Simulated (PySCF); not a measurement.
PySCF input (BP86/def2-TZVPD):

```python
from pyscf import gto, scf, dft

mol = gto.M(
    atom='''
    In   -0.00000000   -0.00000000   -0.30797384
    F     0.00000000    0.00000000    1.67674645
    ''',
    basis='def2-tzvpd',
    ecp='def2-tzvp',
    charge=0,
    spin=2,
    symmetry='C2v',
    verbose=4,
)

mf = dft.UKS(mol, xc='bp86').density_fit(auxbasis='def2-universal-jkfit')
mf.grids.level = 3
mf.conv_tol = 1e-9
mf.max_cycle = 100
mf.max_memory = 1500
mf.kernel()
if not mf.converged:
    mf = mf.newton()
    mf.kernel(mf.make_rdm1())
mf.analyze()
```

Output:

```
ECP def2-tzvp not found for  F
PySCF version 2.14.0

[INPUT] verbose = 4
[INPUT] num. atoms = 2
[INPUT] num. electrons = 30
[INPUT] charge = 0
[INPUT] spin (= nelec alpha-beta = 2S) = 2
[INPUT] symmetry C2v subgroup None
[INPUT] Mole.unit = angstrom
[INPUT] Symbol           X                Y                Z      unit          X                Y                Z       unit  Magmom
[INPUT]  1 In     0.000000000000   0.000000000000  -0.307973840000 AA    0.000000000000   0.000000000000  -0.581986211131 Bohr   0.0
[INPUT]  2 F      0.000000000000   0.000000000000   1.676746450000 AA    0.000000000000   0.000000000000   3.168591570837 Bohr   0.0

nuclear repulsion = 50.3922358066284
point group symmetry = Coov, use subgroup C2v
symmetry origin: [ 0.00000000e+00  0.00000000e+00 -3.58396335e-09]
symmetry axis x: [1. 0. 0.]
symmetry axis y: [0. 1. 0.]
symmetry axis z: [0. 0. 1.]
num. orbitals of irrep A1 = 42
num. orbitals of irrep A2 = 10
num. orbitals of irrep B1 = 22
num. orbitals of irrep B2 = 22
number of shells = 32
number of NR pGTOs = 152
number of NR cGTOs = 96
basis = def2-tzvpd
ecp = def2-tzvp

******** <class 'pyscf.df.df_jk.DFSymAdaptedUKS'> ********
method = DFSymAdaptedUKS
initial guess = minao
damping factor = 0
level_shift factor = 0
DIIS = <class 'pyscf.scf.diis.CDIIS'>
diis_start_cycle = 1
diis_space = 8
diis_damp = 0
SCF conv_tol = 1e-09
SCF conv_tol_grad = None
SCF max_cycles = 100
direct_scf = False
number electrons alpha = 16  beta = 14
XC library pyscf.dft.libxc version 7.1.2
    S. Lehtola, C. Steigemann, M. J. T. Oliveira, and M. A. L. Marques,  SoftwareX 7, 1–5 (2018)
XC functionals = bp86
    A. D. Becke,  Phys. Rev. A 38, 3098 (1988)
    J. P. Perdew,  Phys. Rev. B 33, 8822 (1986)
    J. P. Perdew,  Phys. Rev. B 34, 7406–7406 (1986)
radial grids:
    Treutler-Ahlrichs [JCP 102, 346 (1995); DOI:10.1063/1.469408] (M4) radial grids

becke partition: Becke, JCP 88, 2547 (1988); DOI:10.1063/1.454033
pruning grids: <function nwchem_prune>
grids dens level: 3
symmetrized grids: C2v
atomic radii adjust function: <function treutler_atomic_radii_adjust>
small_rho_cutoff = 0
Freeze 0 electrons in irreps []
[...]
WARN: beta-A1 LUMO -0.254204909139609 < system HOMO -0.123644794555253

Extra cycle  E= -290.063173511025  delta_E= 1.67e-10  |g|= 2.21e-05  |ddm|= 4.12e-05
converged SCF energy = -290.063173511025  <S^2> = 2.0021648  2S+1 = 3.0014428
**** SCF Summaries ****
Total Energy =                        -290.063173511024956
Nuclear Repulsion Energy =              50.392235806628449
One-electron Energy =                 -574.483403073150839
Two-electron Energy =                  234.027993755497448
Two-electron Coulomb Energy =          261.285249048578805
DFT Exchange-Correlation Energy =      -27.257255293081361
HOMO-LUMO gap [eV] =                    -3.552721676770349
Wave-function symmetry = B1
alpha occupancy for each irrep:     A1   A2   B1   B2
                                     8    1    4    3
beta  occupancy for each irrep:     A1   A2   B1   B2
                                     7    1    3    3
**** MO energy ****
alpha MO #1 (A1 #1), energy= -24.2601446191488 occ= 1
alpha MO #2 (A1 #2), energy= -4.52336760704742 occ= 1
alpha MO #3 (B2 #1), energy= -2.96889898814803 occ= 1
alpha MO #4 (A1 #3), energy= -2.96186300207751 occ= 1
alpha MO #5 (B1 #1), energy= -2.95805124204315 occ= 1
alpha MO #6 (A1 #4), energy= -1.04275488247829 occ= 1
alpha MO #7 (A1 #5), energy= -0.732150594545123 occ= 1
alpha MO #8 (B2 #2), energy= -0.732148078761099 occ= 1
alpha MO #9 (A2 #1), energy= -0.727930662600384 occ= 1
alpha MO #10 (B1 #2), energy= -0.723530520942687 occ= 1
alpha MO #11 (A1 #6), energy= -0.721998602297792 occ= 1
alpha MO #12 (A1 #7), energy= -0.415935406525389 occ= 1
alpha MO #13 (B2 #3), energy= -0.34021449996776 occ= 1
alpha MO #14 (B1 #3), energy= -0.338428928437466 occ= 1
alpha MO #15 (A1 #8), energy= -0.303925527108689 occ= 1
alpha MO #16 (B1 #4), energy= -0.123644794555253 occ= 1
alpha MO #17 (B2 #4), energy= -0.118650023179439 occ= 0
alpha MO #18 (A1 #9), energy= -0.0516291361309804 occ= 0
alpha MO #19 (A1 #10), energy= -0.00760136914944454 occ= 0
alpha MO #20 (A2 #2), energy= 0.0329673215816403 occ= 0
alpha MO #21 (A1 #11), energy= 0.0400137967958783 occ= 0
alpha MO #22 (B1 #5), energy= 0.0408876466483568 occ= 0
alpha MO #23 (B2 #5), energy= 0.0499941540290858 occ= 0
alpha MO #24 (B1 #6), energy= 0.0527319761921938 occ= 0
alpha MO #25 (A1 #12), energy= 0.0567972918022265 occ= 0
alpha MO #26 (B2 #6), energy= 0.0593060902577274 occ= 0
alpha MO #27 (A1 #13), energy= 0.0779728370629174 occ= 0
alpha MO #28 (A1 #14), energy= 0.156090950368462 occ= 0
alpha MO #29 (B2 #7), energy= 0.181361209410643 occ= 0
alpha MO #30 (B1 #7), energy= 0.181561896868661 occ= 0
alpha MO #31 (A2 #3), energy= 0.186375670156244 occ= 0
alpha MO #32 (A1 #15), energy= 0.190439781738238 occ= 0
alpha MO #33 (B1 #8), energy= 0.204850434138176 occ= 0
alpha MO #34 (A1 #16), energy= 0.20607685069977 occ= 0
alpha MO #35 (B2 #8), energy= 0.210622133521488 occ= 0
alpha MO #36 (A1 #17), energy= 0.245025087086237 occ= 0
alpha MO #37 (A1 #18), energy= 0.324091736594333 occ= 0
alpha MO #38 (B1 #9), energy= 0.441522374469245 occ= 0
alpha MO #39 (B2 #9), energy= 0.444529580684711 occ= 0
alpha MO #40 (A2 #4), energy= 0.450053378193258 occ= 0
alpha MO #41 (A1 #19), energy= 0.451163157276866 occ= 0
alpha MO #42 (A1 #20), energy= 0.499489356358122 occ= 0
alpha MO #43 (B2 #10), energy= 0.579796763617311 occ= 0
alpha MO #44 (B1 #10), energy= 0.582269606098949 occ= 0
alpha MO #45 (B1 #11), energy= 0.615608752067567 occ= 0
alpha MO #46 (B2 #11), energy= 0.616672435394256 occ= 0
alpha MO #47 (A1 #21), energy= 0.63846552252701 occ= 0
alpha MO #48 (B2 #12), energy= 0.696292032547946 occ= 0
alpha MO #49 (B1 #12), energy= 0.698310000913742 occ= 0
alpha MO #50 (A2 #5), energy= 0.718605760998403 occ= 0
alpha MO #51 (A1 #22), energy= 0.720816830916661 occ= 0
alpha MO #52 (A1 #23), energy= 0.852146626943508 occ= 0
alpha MO #53 (B1 #13), energy= 0.861587372368597 occ= 0
alpha MO #54 (B2 #13), energy= 0.862957076359966 occ= 0
alpha MO #55 (A2 #6), energy= 0.928804176788887 occ= 0
alpha MO #56 (A1 #24), energy= 0.932291387947878 occ= 0
alpha MO #57 (A1 #25), energy= 0.979957931653594 occ= 0
alpha MO #58 (A1 #26), energy= 1.04353596770903 occ= 0
alpha MO #59 (B2 #14), energy= 1.0932606329415 occ= 0
alpha MO #60 (B1 #14), energy= 1.09794717711253 occ= 0
alpha MO #61 (A1 #27), energy= 1.32212593554884 occ= 0
alpha MO #62 (B1 #15), energy= 2.04974646638989 occ= 0
alpha MO #63 (B2 #15), energy= 2.05008408458311 occ= 0
alpha MO #64 (A2 #7), energy= 2.08000478531335 occ= 0
alpha MO #65 (A1 #28), energy= 2.08028015919077 occ= 0
alpha MO #66 (A1 #29), energy= 2.11535673966638 occ= 0
alpha MO #67 (B2 #16), energy= 2.16355468294896 occ= 0
alpha MO #68 (B1 #16), energy= 2.17140569083753 occ= 0
alpha MO #69 (A2 #8), energy= 2.17847486822807 occ= 0
alpha MO #70 (A1 #30), energy= 2.1785335735005 occ= 0
alpha MO #71 (B2 #17), energy= 2.22767978071092 occ= 0
alpha MO #72 (B1 #17), energy= 2.22942416173307 occ= 0
alpha MO #73 (A1 #31), energy= 2.40998008271219 occ= 0
alpha MO #74 (A1 #32), energy= 2.88779804832395 occ= 0
alpha MO #75 (B2 #18), energy= 3.26382395764241 occ= 0
alpha MO #76 (B1 #18), energy= 3.26511744284577 occ= 0
alpha MO #77 (A1 #33), energy= 3.48917842438702 occ= 0
alpha MO #78 (A1 #34), energy= 3.94968395692108 occ= 0
alpha MO #79 (A2 #9), energy= 6.74394111337497 occ= 0
alpha MO #80 (A1 #35), energy= 6.74402723979943 occ= 0
alpha MO #81 (B2 #19), energy= 6.7590302185891 occ= 0
alpha MO #82 (B1 #19), energy= 6.75903096877967 occ= 0
alpha MO #83 (B2 #20), energy= 6.77839905076644 occ= 0
alpha MO #84 (B1 #20), energy= 6.77969282621856 occ= 0
alpha MO #85 (A1 #36), energy= 6.85410438120951 occ= 0
alpha MO #86 (A1 #37), energy= 8.29653518456812 occ= 0
alpha MO #87 (A2 #10), energy= 8.29676259684666 occ= 0
alpha MO #88 (B2 #21), energy= 8.32103568516295 occ= 0
alpha MO #89 (B1 #21), energy= 8.32141563210805 occ= 0
alpha MO #90 (A1 #38), energy= 8.51357103240447 occ= 0
alpha MO #91 (A1 #39), energy= 37.5582745388606 occ= 0
alpha MO #92 (B2 #22), energy= 38.7006574129913 occ= 0
alpha MO #93 (B1 #22), energy= 38.7026180680077 occ= 0
alpha MO #94 (A1 #40), energy= 39.0821780163768 occ= 0
alpha MO #95 (A1 #41), energy= 56.4268485090771 occ= 0
alpha MO #96 (A1 #42), energy= 125.54754899223 occ= 0
beta  MO #1 (A1 #1), energy= -24.2521357015773 occ= 1
beta  MO #2 (A1 #2), energy= -4.52106038066103 occ= 1
beta  MO #3 (B2 #1), energy= -2.96656329283847 occ= 1
beta  MO #4 (A1 #3), energy= -2.9600773318641 occ= 1
beta  MO #5 (B1 #1), energy= -2.95401669157008 occ= 1
beta  MO #6 (A1 #4), energy= -1.02571744107941 occ= 1
```
